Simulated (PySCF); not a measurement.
Removing the step error of a finite difference

System: H3AlBrN, singlet, geometry from GFN2-xTB (such geometries of metal compounds can be far from the true shape). Level: HF/def2-SVP, polarisability (PySCF). Sums are taken with unrounded values, so a last digit can differ.

Second differences of the energy in a field along z gave a polarisability along z of 35.033 bohr³ at step 0.02 and 35.793 bohr³ at step 0.05 (atomic units).

Q: Extrapolate to zero step.

A: The leading error of a symmetric difference goes as h², so A(h) = A0 + c h². Then c = (35.793 - (35.033))/(0.05² - 0.02²) = 362 (atomic units) and A0 = 35.033 - c × 0.02² = 34.889 bohr³. The analytic value from the same program and level is 34.902 bohr³: the smaller step missed it by 0.131, the extrapolation by -0.013.
